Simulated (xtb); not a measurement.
F5Ta, triplet, geometry from GFN2-xTB (such geometries of metal compounds can be far from the true shape) (TaF5 is a d0 molecule with a singlet ground state; this triplet is an excited state, with one Ta–F bond strongly stretched).

Here is a job for xtb.
```
$ xtb mol.xyz --gfn 2 --uhf 2 --alpb dmso --json

# file mol.xyz
6

Ta     0.14928077     0.14534800    -0.05802222
F      1.29439742    -0.62143800     1.14292204
F     -1.06086421     0.84881883    -1.23369136
F     -0.48460091     1.24980668     1.25342167
F      0.71813412    -1.02242585    -1.34419099
F     -1.67789932    -1.63369544     0.65216329
```

Task: What does this run give for the partial charges in atom order, dipole moment, total energy?

Result: 
partial charges in atom order: Ta1 1.48, F2 -0.33, F3 -0.33, F4 -0.33, F5 -0.33, F6 -0.15
dipole moment: 2.18 D
total energy: -25.8064 Eh
